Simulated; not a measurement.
Bk+, 96 electrons, occupied as [Rn] 5f9 6d1 (not the ground configuration). Calculated with a radial shooting solver on a logarithmic mesh with Libxc functionals: non-relativistic Kohn-Sham, BLYP, spin-polarised, spherical densities, point nucleus; open shells are filled with parallel spins first (spin-orbit coupling, left out, can overturn this in heavy ions); relativity is left out, which matters for an element this heavy.

Local quantities along the radius. ELF = 1/(1 + alpha^2) is the electron localisation function; alpha = (tau - tau_W)/tau_unif compares the Pauli kinetic energy density with that of the uniform gas (summed over spins); -r V(r) is the screened charge that the Kohn-Sham potential of spin up presents (atomic units); s = |grad rho|/(2 (3 pi^2)^(1/3) rho^(4/3)) is the reduced gradient; r v_xc is r times the local exchange-correlation potential of spin up (hartree bohr).

r (bohr),ELF,alpha,-r V(r),s,r v_xc
0.0009755,0.999,0.02625,96.42,0.3835,-0.1173
0.001343,0.999,0.02890,96.19,0.3926,-0.1445
0.001835,0.999,0.03286,95.88,0.4050,-0.1787
0.002527,0.998,0.03941,95.44,0.4229,-0.2231
0.003453,0.997,0.05026,94.86,0.4476,-0.2759
0.004755,0.995,0.07077,94.05,0.4837,-0.3387
0.006496,0.988,0.1115,92.99,0.5330,-0.4046
0.008946,0.959,0.2075,91.55,0.6001,-0.4689
0.01232,0.830,0.4529,89.66,0.6675,-0.5194
0.01683,0.507,0.9859,87.27,0.6527,-0.5517
0.02318,0.336,1.407,84.14,0.4380,-0.5937
0.03166,0.517,0.9663,80.37,0.2676,-0.7240
0.04361,0.704,0.6491,75.60,0.3266,-0.8767
0.05957,0.569,0.8705,69.97,0.4233,-0.9393
0.08204,0.390,1.250,63.22,0.2978,-0.9853
0.1121,0.616,0.7901,55.86,0.2417,-1.186
0.1543,0.568,0.8716,47.60,0.4060,-1.245
0.2126,0.358,1.338,38.98,0.2299,-1.239
0.2904,0.698,0.6575,30.83,0.2552,-1.507
0.3999,0.511,0.9789,23.25,0.5696,-1.361
0.5463,0.328,1.431,16.92,0.2620,-1.239
0.7523,0.698,0.6582,11.53,0.3643,-1.482
1.028,0.425,1.163,7.433,0.5811,-1.338
1.415,0.439,1.130,4.655,0.5167,-1.232
1.934,0.604,0.8089,3.009,0.7674,-1.112
2.663,0.337,1.403,2.102,1.408,-0.8541
3.667,0.059,3.980,1.689,2.384,-0.6305
5.01,0.016,7.843,1.439,3.702,-0.4277
6.899,0.003,19.63,1.287,7.927,-0.2858
9.426,0.000,94.65,1.194,24.17,-0.1937

On this mesh the ELF has minima near r = 0.023, 0.082, 0.21, 0.47, 1.2 bohr, which separate the shells, and maxima near 0.044 (0.70), 0.13 (0.67), 0.34 (0.70), 0.75 (0.70), 1.9 (0.60).

Time and hardware: the run behind this took 0.39 s on one thread of Arm Neoverse N1. The host was shared with other jobs.
